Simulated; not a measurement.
The gradient vanishes at this geometry of Ge2Se3 (point group D∞h).

```xyz
5

Ge     0.0000     0.0000    -4.7047
Se     0.0000     0.0000    -2.5362
Se     0.0000     0.0000     0.0000
Se     0.0000     0.0000     2.5362
Ge     0.0000     0.0000     4.7047
```
Charge 0, spin multiplicity 1.

Problem. A frequency calculation with B3LYP (VWN5)-D3(BJ)/def2-TZVP, restricted follows. What does it show?

Solution. First-order saddle, 93i cm⁻¹ (smaller imaginary values count as noise). Modes (cm⁻¹): 93i, 11i, 11i, 10i, 10i, 86 (the lowest ones). The lowest imaginary mode moves mainly Se3. Stepping along it and relaxing lowers the energy by 1.43 kcal/mol: it ends as a complex of GeSe2 + GeSe (closest contact Se3···Se4 3.2 Å), and the point group is then C∞v (not proven a minimum (small imaginary modes left: 11i, 11i cm⁻¹)). The finite-difference Hessian keeps the D3 coordination weights fixed. Another start of this set ends 68.9 kcal/mol lower than the final point ([Ge]1[Se][Ge]2=[Se@@]1[Se]2; C1). The multiplicity was held at 1; other spin states were not compared, and one may lie lower.
